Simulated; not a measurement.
The numbers below are computed, except where a source is named.
Correlation energies from several functionals, in hartree. Species: Rf4+ [Rn] 5f14; B4+ 1s1. Code: a radial shooting solver on a logarithmic mesh with Libxc functionals. Model: non-relativistic Kohn-Sham, LDA (Slater exchange, Perdew-Wang correlation), spin-polarised, spherical densities, point nucleus. Every spin shell is full or empty, so the densities are truly spherical. Functionals are evaluated on that one density, not self-consistently.

| functional | Rf4+ | B4+ |
|---|---|---|
| PW92 | -11.043 | -0.040465 |
| VWN5 | -11.086 | -0.040395 |
| PZ | -11.058 | -0.040669 |
| Wigner | -5.4703 | 0 |
| Chachiyo | -10.936 | -0.040041 |
| PBE | -6.6522 | -0.0061984 |
| PBEsol | -7.3979 | -0.0087022 |
| LYP | -5.6493 | 0 |
| OP (B88) | -5.5866 | 0 |
| TPSS | -6.6487 | 0 |
| SCAN | -6.7100 | 0 |
| r2SCAN | -6.7091 | 0 |
| B95 | -8.3557 | 0 |

Time and hardware: of two timed runs behind this, the shorter took 0.06 s of wall time and the longer 0.36 s, on one thread (processor not recorded).
